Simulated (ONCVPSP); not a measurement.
Scattering properties, ONCV potential for O (Z = 8)

```
Element                 : O (Z = 8)
Generator               : ONCVPSP 4.0.1
Type                    : optimised norm-conserving Vanderbilt (ONCV)
Functional              : PBE
Relativity              : scalar-relativistic
Frozen core             : [He]
Valence charge          : 6
Reference configuration : 2s1.5 2p4.5
Partial waves           : 2s: rc 0.90 bohr, ncon 4, nbas 7, qcut 8.3 1/bohr, 1 projector; 2p: rc 1.70 bohr, ncon 4, nbas 7, qcut 6.6 1/bohr, 2 projectors, debl 1.4 Ha; d scattering state at 0.09 Ha: rc 1.50 bohr, ncon 4, nbas 7, qcut 6.9 1/bohr, 1 projector
Local potential         : polynomial inside 0.80 bohr (lpopt 2, dvloc0 4 Ha)
Core correction         : Teter function, fcfact 6, rcfact 1.6
```

The phase is arctan(r·R′/R) of the radial function R(r), unwrapped; energies in Ha, scanned from -2 to 5 Ha. A pole is an energy at which the radial function vanishes at the test radius. The pseudo phase is shifted by a multiple of π to meet the all-electron one at the reference energy, and phase errors are pseudo minus all-electron; the curves can meet again beyond the range given. Levels narrower than the energy grid can be missing from the lists of poles.

```
channel  radius (bohr)  reference energy (Ha)  poles, all-electron  poles, pseudo  unbroken range about the reference energy with phases within 0.05 rad  phase error 1 Ha above the reference energy (rad)
      s           0.91                  -0.89                 none           none                                                        the whole range                                             -0.000
      p           1.73                  -0.34                 0.14           0.14                                                        the whole range                                             +0.000
      d           1.52                   0.09                 4.65           4.73                                                        the whole range                                             +0.001
```

Phases in the p channel:

```tsv
E (Ha)	all-electron	pseudo
-1.98	1.113	1.113
-1.62	1.013	1.014
-1.26	0.821	0.821
-0.90	0.331	0.331
-0.54	-0.722	-0.722
-0.18	-1.338	-1.338
0.18	-1.593	-1.593
0.54	-1.759	-1.759
0.90	-1.923	-1.923
1.26	-2.155	-2.155
1.62	-2.587	-2.587
1.98	-3.332	-3.329
2.34	-3.937	-3.933
2.70	-4.235	-4.231
3.06	-4.391	-4.388
3.42	-4.487	-4.482
3.78	-4.552	-4.547
4.14	-4.600	-4.595
4.50	-4.639	-4.633
4.86	-4.672	-4.665
```

The ONCVPSP run behind this needed 1.7 s (wall time) on one thread (processor not recorded).
